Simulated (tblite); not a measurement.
Question: What does the GFN2-xTB structure of `S=Cc1ccc(-c2ccccc2)cc1` look like in three dimensions?

Answer: 
```
atom  x, y, z in Å
S1     5.3543   -0.6680   -1.4252
C2     4.4728   -0.1566   -0.1537
C3     3.0416   -0.1124   -0.0918
C4     2.2460   -0.5197   -1.1712
C5     0.8742   -0.4703   -1.0891
C6     0.2425   -0.0065    0.0682
C7    -1.2214    0.0508    0.1516
C8    -1.8575    1.1371    0.7506
C9    -3.2368    1.1924    0.8214
C10   -4.0029    0.1596    0.3068
C11   -3.3811   -0.9279   -0.2843
C12   -2.0025   -0.9806   -0.3674
C13    1.0337    0.4018    1.1447
C14    2.4070    0.3485    1.0702
H15    5.0028    0.1855    0.7319
H16    2.7335   -0.8701   -2.0688
H17    0.2750   -0.7714   -1.9357
H18   -1.2656    1.9539    1.1374
H19   -3.7170    2.0448    1.2792
H20   -5.0804    0.2023    0.3660
H21   -3.9737   -1.7384   -0.6828
H22   -1.5227   -1.8388   -0.8150
H23    0.5587    0.7428    2.0529
H24    3.0078    0.6610    1.9126
```

Any rigid rotation of these coordinates is as good. Atoms count from 1 in this order. The 6-membered ring C3–C4–C5–C6–C13–C14 has internal angles of 118.5° to 120.8° (sum 720°, against 720° for a flat polygon); it is planar, 0.00 Å rms from its mean plane, widest ring torsion 0°. Of the pairs four or more bonds apart, S1···H16 is among the closest relative to their van der Waals radii: 2.71 Å, 90 % of the sum of Bondi's values. The C–C distances run from 1.375 Å (C4–C5, aromatic) to 1.467 Å (C6–C7, drawn single), a spread of 0.092 Å. The 6-membered ring C7–C8–C9–C10–C11–C12 has internal angles of 118.7° to 120.6°; it is planar, 0.00 Å rms from its mean plane, widest ring torsion 1°.

Bonds between heavy atoms (Å): S1=C2 1.629, C2–C3 1.433, C3–C4 1.401, C4–C5 1.375, C5–C6 1.398, C6–C7 1.467, C7–C8 1.394, C8–C9 1.382, C9–C10 1.385, C10–C11 1.385, C11–C12 1.382, C6–C13 1.397, C13–C14 1.376, C3–C14 1.402, C7–C12 1.394.

Computed geometry: GFN2-xTB, gas phase.

Point group: C1 (no symmetry element, even within 0.4 Å). Its GFN2-xTB frequencies are all real (lowest 40 cm⁻¹). One conformer, not necessarily the lowest (S1–C2–C3–C4 0°, C5–C6–C7–C8 -139°).

The run took 2.3 s on an Arm Neoverse N1 with one thread, on a shared host. That covers the optimisation of the geometry.
